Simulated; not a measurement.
Consider the redistribution: `B[CH2][AlH2]` + `C=CB(O)[SeH]` → `OB[CH2][AlH2]` + `C=CB[SeH]`.

Isolated molecules relaxed with PBE0-D4/def2-TZVP; ΔE leaves out vibrations. CCSD(T)/CBS adds triple-zeta CCSD(T) − MP2 to the extrapolated MP2 energy (def2 sets, frozen cores). DFT in def2-TZVPP. For Se outer-core shells are correlated without core-valence functions, which leaves a few kJ/mol of doubt a bond. Scalar relativity is left out up to krypton. One conformer a species, not always the lowest.

| level | ΔE (kcal/mol) |
| --- | --- |
| ωB97X-V | -6.0 |
| HF/def2-QZVPP | -7.1 |

(1) What does CCSD(T)/CBS give? (Best estimate.)

Largest T1 diagnostic among the species: 0.013.

Results:

(1) Computed: -6.0 kcal/mol. The listed levels differ from it by 0.0, -1.1 kcal/mol.

The D4 term adds +0.9 kcal/mol with B3LYP and +0.5 kcal/mol with PBE0; it sums over pairs of atoms, weighted by their polarisabilities, and B3LYP, whose exchange is more repulsive, gets the larger term. In def2-TZVPP, CCSD(T) changes the Hartree–Fock value by +1.0 kcal/mol (the triples alone add +0.1 kcal/mol) and MP2 changes it by +1.0 kcal/mol.

B3LYP here is the variant with VWN-RPA as its local correlation; programs differ in this.

CCSD(T)/CBS has its own doubt, a few kJ/mol and more with outer-core shells, so smaller differences from it don't rank the levels.

Wall-clock times of runs on species here (9 to 10 atoms): PBE0-D4/def2-TZVPP single point (4 runs), 1.9 to 3.7 s each on 2 to 4 threads; PBE0-D4/def2-TZVP vibrational analysis (3 runs), 62 s to 2.6 min each on 2 threads. They ran on various Arm Neoverse and Intel Xeon processors. The hosts were shared, so the times are rough. The program was a development build.
